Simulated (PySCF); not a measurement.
This PySCF input asks for the NMR shieldings of SMILES O=C(CC)[C@H]1[CH2][Ge@H]([PH2])[CH2]1, C6H13GeOP; the geometry comes from GFN2-xTB.

```python
import basis_set_exchange as bse
import numpy as np
from pyscf import gto, dft
from pyscf.prop import nmr

atoms = """
C    -3.045336    0.249718   -0.492812
C    -2.395784   -0.191436    0.820304
C    -0.932714    0.179415    0.827659
O    -0.491923    1.068935    1.515949
C    -0.021282   -0.593921   -0.083226
C     0.689215    0.417553   -1.000455
Ge    2.150214    0.588348    0.381300
P     4.396273    0.338332   -0.218757
C     1.151333   -1.106617    0.774262
H    -2.584611   -0.247151   -1.343398
H    -4.104903    0.005879   -0.482769
H    -2.939561    1.324305   -0.621586
H    -2.890290    0.301302    1.658710
H    -2.492545   -1.273237    0.932707
H    -0.559812   -1.380894   -0.617677
H     0.072952    1.268359   -1.279895
H     1.041007   -0.070723   -1.909914
H     2.035292    1.722602    1.379264
H     4.089505   -0.604132   -1.187155
H     4.333011    1.377120   -1.135684
H     0.864605   -1.388671    1.784434
H     1.624943   -1.965701    0.297889
"""
names = dict.fromkeys(["C", "O", "Ge", "P", "H"], "pcSseg-1")
basis = {el: gto.basis.parse(bse.get_basis(n, elements=[el], fmt="nwchem")) for el, n in names.items()}
mol = gto.M(atom=atoms, basis=basis, charge=0, verbose=0)
mf = dft.RKS(mol, xc="PBE0")
mf.grids.level = 2
mf.grids.alignment = dft.numint.BLKSIZE   # the property module wants whole blocks of grid points
mf.conv_tol = 1e-9
mf.kernel()

calc = nmr.RKS(mf)   # GIAO
C = mf.mo_coeff
Co = C[:, mf.mo_occ > 0]
resp = mf.gen_response(singlet=True, hermi=2)
def vind(x):   # induced exchange potential for any number of trial vectors
    d = np.einsum("pi,xij,qj->xpq", C, 2 * x.reshape(-1, C.shape[1], Co.shape[1]), Co, optimize=True)
    return np.einsum("xpq,pi,qj->xij", resp(d - d.transpose(0, 2, 1)), C, Co, optimize=True).ravel()
mo1, _ = nmr.rhf.solve_mo1(calc, with_cphf=vind)
sigma = calc.kernel(mo1)
for i, s in enumerate(sigma):   # ppm
    w = np.linalg.eigvalsh((s + s.T) / 2)
    print("%2d %-2s iso %8.1f  s11 %8.1f  s22 %8.1f  s33 %8.1f" % (i, mol.atom_pure_symbol(i), w.mean(), *w))
```

Task: What are the results?

Result: 
```
 0 C  iso    173.9  s11    167.2  s22    169.3  s33    185.1
 1 C  iso    144.3  s11    126.0  s22    130.0  s33    177.0
 2 C  iso    -40.4  s11   -122.0  s22    -97.8  s33     98.4
 3 O  iso   -282.4  s11   -799.5  s22   -389.6  s33    341.8
 4 C  iso    140.1  s11    132.9  s22    142.0  s33    145.3
 5 C  iso    149.2  s11    124.9  s22    148.0  s33    174.6
 6 Ge iso   1342.8  s11   1193.3  s22   1387.9  s33   1447.1
 7 P  iso    589.0  s11    531.1  s22    612.9  s33    622.9
 8 C  iso    152.9  s11    130.5  s22    150.7  s33    177.6
 9 H  iso     30.4  s11     26.0  s22     30.7  s33     34.6
10 H  iso     30.3  s11     26.1  s22     27.1  s33     37.8
11 H  iso     30.7  s11     26.8  s22     29.0  s33     36.2
12 H  iso     29.5  s11     25.5  s22     28.6  s33     34.3
13 H  iso     29.3  s11     26.3  s22     28.8  s33     32.9
14 H  iso     28.3  s11     24.5  s22     26.1  s33     34.4
15 H  iso     30.0  s11     25.1  s22     29.1  s33     35.8
16 H  iso     29.8  s11     25.7  s22     29.0  s33     34.6
17 H  iso     25.4  s11     17.6  s22     22.7  s33     35.8
18 H  iso     30.5  s11     24.9  s22     28.8  s33     37.8
19 H  iso     30.4  s11     25.3  s22     27.5  s33     38.5
20 H  iso     30.1  s11     25.5  s22     28.1  s33     36.6
21 H  iso     29.8  s11     25.5  s22     28.8  s33     35.0
```

These numbers come from an equivalent density-fitted implementation of the same equations, which agrees with the script to about 0.01 ppm for H and up to a few tenths of a ppm for heavy atoms, so last digits may differ.

Relativistic effects, spin–orbit coupling among them, are left out; they matter for Ge and for the light atoms bonded to it.

Size and cost of the density-fitted run: 249 basis functions, 2.1 min wall time on 1 thread of an Arm Neoverse N1, shared host; peak memory 1.1 GiB.
